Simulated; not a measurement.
Species: Cf36+. Configuration: [Kr] 4d10 4f14 5s2.

Method: scalar-relativistic Kohn-Sham, SCAN, spin-polarised, spherical densities, finite nucleus; meta-GGA in the generalised Kohn-Sham scheme; Fermi nuclear charge, rms radius 5.84 fm (estimated from 0.836 A^(1/3) + 0.57 fm); computed with a radial shooting solver on a logarithmic mesh with Libxc functionals.

Energy parts (hartree):
total: -32290.6664
kinetic: 39155.0356
electron-nucleus: -80015.2069
Hartree: 9054.0508
exchange-correlation: -484.5459

Orbitals (lengths in bohr, moments of r in powers of bohr; r(90%) holds 90 % of the orbital's charge):
\begin{tabular}{lrrrr}
orbital & occ. & eigenvalue (hartree) & <r^2> & r(90%) \\ \hline
1s & 2 & -5028.125 & 0.0002179 & 0.0231 \\
2s & 2 & -1000.041 & 0.003222 & 0.0814 \\
2p & 6 & -819.3006 & 0.002988 & 0.0808 \\
3s & 2 & -289.2419 & 0.02059 & 0.197 \\
3p & 6 & -239.5639 & 0.02266 & 0.209 \\
3d & 10 & -200.6009 & 0.01897 & 0.197 \\
4s & 2 & -106.2157 & 0.09230 & 0.408 \\
4p & 6 & -89.76983 & 0.1083 & 0.444 \\
4d & 10 & -74.68714 & 0.1152 & 0.466 \\
4f & 14 & -59.47763 & 0.1057 & 0.461 \\
5s & 2 & -51.77879 & 0.3266 & 0.753 \\
\end{tabular}

The highest occupied level is 5s at -1409.0 eV. The electron density at the nucleus is 1.149e+07 e/bohr^3 (large components only). For comparison, the ionisation energy in NIST's Atomic Spectra Database is 1420 eV (theoretical). In exact Kohn-Sham theory the highest level is minus the ionisation energy, but local and semilocal functionals leave it too shallow, through self-interaction and a potential that decays too fast; potentials with the right tail come closer.

Beside tabulated values, note that scalar-relativistic runs lack spin-orbit coupling.

Empty levels of this run are not shown, since the potential may be unsettled where no density lies.

The run behind this took 0.25 s of wall time on one thread (processor not recorded).
